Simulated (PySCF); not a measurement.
Several orderings of computed values.

Each SMILES stands for a single optimised conformer of the isolated species, non-relativistic unless stated. Electronic properties by PySCF.

Dipoles, sizes and rotational constants follow the conformer. The torsions of the flexible species, by atom-mapped SMILES:
- `[N:1]#[C:2][C@@H:3]1[CH2:4][SiH2:5][C@:6]12[CH2:7][C@H:8]2[OH:9]`: H–O9–C8–C7 -71°
- `[SiH3:1][CH2:2][NH:3][Si@@H:4]1[CH2:5][SiH2:6][Si@@H:7]1[PH2:8]`: Si1–C2–N3–Si4 -89°, C2–N3–Si4–C5 -62°, H–P8–Si7–Si6 -47°, H–P8–Si7–Si6 46°
- `[CH3:1][CH2:2]/[CH:3]=[CH:4]/[Si@@H:5]([C:6]#[N:7])[CH:8]=[O:9]`: C1–C2–C3–C4 126°, C3–C4–Si5–C6 48°, C4–Si5–C8–O9 19°
- `[H]/[N:8]=[CH:7]/[c:6]1[cH:5][cH:4][c:3]([SiH2:2][CH3:1])[o:9]1`: C1–Si2–C3–C4 122°, C5–C6–C7–N8 -1°
- `[CH:1]#[C:2][C@@H:3]1[CH2:4][C@H:5]([CH3:6])[C@H:7]1[SiH2:8][CH3:9]`: C5–C7–Si8–C9 173°

The conformers of `CCC1=C[SiH2][C@H]2C[C@@H]1C2`, `C[Si@@H]1[SiH2]NC[SiH2][Si@H]1P`, `CO[Si@@H]1CC=C(C#N)C1` and `N#CC[C@H]1C[SiH2]C=CO1` aren't listed.

Question: Rank by smallest rotational constant, highest first (GFN2-xTB).
A. `CC/C=C/[Si@@H](C#N)C=O`
B. `[SiH2](C)c1ccc(o1)/C=N/[H]`
C. `[SiH3]CN[Si@@H]1C[SiH2][Si@@H]1P`
D. `N#C[C@@H]1C[SiH2][C@]12C[C@H]2O`

Answer: D (0.856 GHz), B (0.625 GHz), A (0.557 GHz), C (0.352 GHz).

Question: Rank by HOMO–LUMO gap, highest first (PBE0/pcSseg-1 at GFN2-xTB geometries).
A. `CC/C=C/[Si@@H](C#N)C=O`
B. `CCC1=C[SiH2][C@H]2C[C@@H]1C2`
C. `N#CC[C@H]1C[SiH2]C=CO1`
D. `N#C[C@@H]1C[SiH2][C@]12C[C@H]2O`
E. `CO[Si@@H]1CC=C(C#N)C1`
F. `[SiH3]CN[Si@@H]1C[SiH2][Si@@H]1P`
G. `C1[C@@H](C#C)[C@H]([SiH2]C)[C@H]1C`
H. `N1[SiH2][Si@@H](C)[Si@H](P)[SiH2]C1`

Answer: G (8.24 eV), D (7.49 eV), C (7.09 eV), B (6.92 eV), E (6.54 eV), F (5.68 eV), A (5.40 eV), H (5.23 eV).

Question: Rank by dipole moment, lowest first (PBE0/pcSseg-1 at GFN2-xTB geometries).
A. `CC/C=C/[Si@@H](C#N)C=O`
B. `N#C[C@@H]1C[SiH2][C@]12C[C@H]2O`
C. `[SiH3]CN[Si@@H]1C[SiH2][Si@@H]1P`
D. `C#C[C@@H]1C[C@H](C)[C@H]1[SiH2]C`

Answer: D (0.44 D), C (1.44 D), A (3.06 D), B (3.34 D).

Question: Rank by HOMO energy, lowest first (PBE0/pcSseg-1 at GFN2-xTB geometries).
A. `CC/C=C/[Si@@H](C#N)C=O`
B. `N#CC[C@H]1C[SiH2]C=CO1`
C. `CCC1=C[SiH2][C@H]2C[C@@H]1C2`
D. `C[Si@@H]1[SiH2]NC[SiH2][Si@H]1P`
E. `[Si@@H]1(CC(C#N)=CC1)OC`

Answer: E (-7.55 eV), A (-7.42 eV), B (-7.18 eV), C (-6.97 eV), D (-6.15 eV).

Give the two extremes of that set in hartree.

`CO[Si@@H]1CC=C(C#N)C1`: -0.278 Eh; `C[Si@@H]1[SiH2]NC[SiH2][Si@H]1P`: -0.226 Eh.

Run times: 9 timed runs behind this (PBE0/pcSseg-1 NMR shielding; inputs of 18 to 23 atoms) needed 28 s to 2.4 min of wall time each (median 84 s), on one thread of various Arm Neoverse and Intel Xeon processors. The hosts were shared with other jobs, which can slow a run.
